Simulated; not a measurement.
Reactions of C2H8BNO (`BNC(C)O`).

Isolated molecules relaxed with PBE0-D4/def2-TZVP; ΔE leaves out vibrations. CCSD(T)/CBS adds triple-zeta CCSD(T) − MP2 to the extrapolated MP2 energy (def2 sets, frozen cores). This one scheme is used for every species. Elements past krypton have def2 core potentials. For Te outer-core shells are correlated without core-valence functions, which leaves a few kJ/mol of doubt a bond. One conformer a species, not always the lowest.

Problem. Order these by ΔE at CCSD(T)/CBS, lowest first. (Best estimate.)
A. `BNC(C)O` + `C=CC(=C)Cl` → `B/C=C(\Cl)C=C` + `CC(N)O`
B. `BNC(C)O` + `BN` → `BNB` + `CC(N)O`
C. `BNC(C)O` + `C[SiH2]B[SiH3]` → `BB[SiH2]C` + `CC(O)N[SiH3]`
D. `BNC(C)O` + `NC[TeH]` → `BNC[TeH]` + `CC(N)O`
E. `BNC(C)O` + H–F → `CC(O)F` + `BN`
F. `BNC(C)O` + `CC(C)(C)O` → `COC(C)(C)C` + `BNCO`

Solution. D (-0.07 eV), E (+0.05 eV), B (+0.53 eV), F (+0.73 eV), C (+0.90 eV), A (+1.31 eV).

Largest T1 diagnostic: 0.013, for `BB[SiH2]C`.

Wall times of runs on species here: PBE0-D4/def2-TZVP vibrational analysis (9 runs), 1.2 s to 3.9 min each. They ran on 2 to 4 threads of various Arm Neoverse and Intel Xeon processors (where recorded). Some shared hosts; development build.
